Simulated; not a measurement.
The numbers below are computed, except where a source is named.
Rn23+, 63 electrons, occupied as [Kr] 4d10 4f14 5s2 5p1. Code: a radial shooting solver on a logarithmic mesh with Libxc functionals. Model: scalar-relativistic Kohn-Sham, PBE, spin-polarised, spherical densities, finite nucleus; open shells are filled with parallel spins first (spin-orbit coupling, left out, can overturn this in heavy ions); Fermi nuclear charge, rms radius 5.6915 fm.

Unscreened Slater integrals over Kohn-Sham orbitals (eV). They are taken over the spin-up orbitals. Empty in this configuration: 5d.

\begin{tabular}{lr}
integral & value \\ \hline
F0(5p,5p) & 31.839 \\
F2(5p,5p) & 17.238 \\
F0(5p,5s) & 33.047 \\
G1(5p,5s) & 22.274 \\
F0(5p,4f) & 38.712 \\
F2(5p,4f) & 12.936 \\
G2(5p,4f) & 4.2067 \\
G4(5p,4f) & 3.8724 \\
F0(5p,4d) & 38.731 \\
F2(5p,4d) & 13.017 \\
G1(5p,4d) & 3.7076 \\
G3(5p,4d) & 3.7769 \\
F0(5p,5d) & 30.370 \\
F2(5p,5d) & 16.126 \\
G1(5p,5d) & 20.255 \\
G3(5p,5d) & 12.939 \\
F0(5s,5s) & 34.485 \\
F0(5s,4f) & 41.237 \\
G3(5s,4f) & 5.0730 \\
F0(5s,4d) & 41.261 \\
G2(5s,4d) & 4.8400 \\
F0(5s,5d) & 31.356 \\
G2(5s,5d) & 14.876 \\
F0(4f,4f) & 62.957 \\
F2(4f,4f) & 32.395 \\
F4(4f,4f) & 20.896 \\
F6(4f,4f) & 15.209 \\
F0(4f,4d) & 62.185 \\
F2(4f,4d) & 31.022 \\
F4(4f,4d) & 20.128 \\
G1(4f,4d) & 34.364 \\
G3(4f,4d) & 22.740 \\
G5(4f,4d) & 16.419 \\
F0(4f,5d) & 36.168 \\
F2(4f,5d) & 11.150 \\
F4(4f,5d) & 5.7262 \\
G1(4f,5d) & 3.3842 \\
G3(4f,5d) & 3.5936 \\
G5(4f,5d) & 3.0210 \\
F0(4d,4d) & 62.226 \\
F2(4d,4d) & 31.773 \\
F4(4d,4d) & 21.441 \\
F0(4d,5d) & 36.181 \\
F2(4d,5d) & 11.186 \\
F4(4d,5d) & 5.6479 \\
G0(4d,5d) & 2.7759 \\
G2(4d,5d) & 3.4799 \\
G4(4d,5d) & 2.9784 \\
F0(5d,5d) & 29.150 \\
F2(5d,5d) & 15.532 \\
F4(5d,5d) & 10.765 \\
\end{tabular}

Derived for the open shells (J is the average intra-shell exchange parameter used in DFT+U). 5p: J = F2/5 = 3.448 eV.

Time and hardware: the run behind this took 0.25 s (wall time) on one thread (processor not recorded).
